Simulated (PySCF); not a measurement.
C₇H₅ (doublet state).
Geometry (PBE0-D3(BJ)/def2-SVP, Å), atoms numbered from 1 in this order:
```xyz
12
C7H5 angstrom
C      1.106    0.026   -1.951
C      0.529    0.714   -0.883
C     -0.015    1.468    0.134
C     -0.626    0.682    1.152
C     -0.662   -0.712    1.111
C     -0.094   -1.472    0.050
C      0.492   -0.690   -0.923
H      1.637    0.039   -2.899
H      0.005    2.558    0.182
H     -1.086    1.189    2.004
H     -1.151   -1.241    1.933
H     -0.132   -2.562    0.036
```

The species is `[CH]1c2ccccc21` [radical].

Level of theory: UKS B3LYP, IGLO-III on C, pcH-1 on H, non-relativistic, mean-field spin-orbit, GIAO in PySCF. Isolated species at its PBE0-D3(BJ)/def2-SVP geometry, gas phase. Stability of the SCF solution: not tested.

The Mulliken spin populations are largest on C1 (+0.56), C3 (+0.19), C6 (+0.19) and C4 (+0.11). Three atoms exceed +0.15. The angles at C1 add up to 360.0°, so it is planar.

Question: Test a(H) = Q·ρ(C) for the protons on planar carbons with a spin population beyond ±0.08.

Answer: 
```tsv
H	C	ρ(C)	a(H) (G)	a/ρ (G)
H8	C1	+0.565	-15.54	-27.5
H9	C3	+0.186	-4.82	-25.9
H10	C4	+0.107	-3.48	-32.6
H11	C5	+0.106	-3.46	-32.6
H12	C6	+0.186	-4.81	-25.9
```

A least-squares line through the origin gives Q = -27.5 G with Mulliken populations. In McConnell's picture π spin on carbon polarises the C–H bond and leaves opposite spin at the proton, which makes Q negative, as found here.

Question: Leave H10 and its like out of the fit. How well does the relation then predict its coupling?

Answer: The other protons give Q = -27.2 G, so a = -27.2 × 0.107 = -2.91 G, against the computed -3.48 G.

Couplings in gauss use g_iso = 2.0026.

The PySCF run behind this (12 atoms in its input) needed 51 s of wall time on one thread (processor not recorded).
